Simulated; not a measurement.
The numbers below are computed, except where a source is named.
Problem. Ionisation of Th+, [Rn] 6d1 7s2, to Th2+, [Rn] 5f1 6d1, under several functionals. Scalar-relativistic Kohn-Sham, spin-polarised, spherical densities, finite nucleus; open shells are filled with parallel spins first (spin-orbit coupling, left out, can overturn this in heavy ions); a radial shooting solver on a logarithmic mesh with Libxc functionals. The NIST Atomic Spectra Database gives 12.1 eV (measured). Rank these functionals by the error of their Delta-SCF ionisation energy: TASK exchange with Perdew-Wang LDA correlation; MS2 meta-GGA; r2SCAN.

Solution. From best to worst: r2SCAN 11.471 eV (-0.629); MS2 meta-GGA 11.410 eV (-0.690); TASK exchange with Perdew-Wang LDA correlation 10.813 eV (-1.287). Open shells are spherical and high-spin; term and fine-structure splittings are not resolved. Spin-orbit splitting is averaged out at the scalar-relativistic level.

Time and hardware: 6 timed runs behind this needed 0.31 to 0.39 s of wall time each (median 0.34 s), on one thread (processor not recorded).
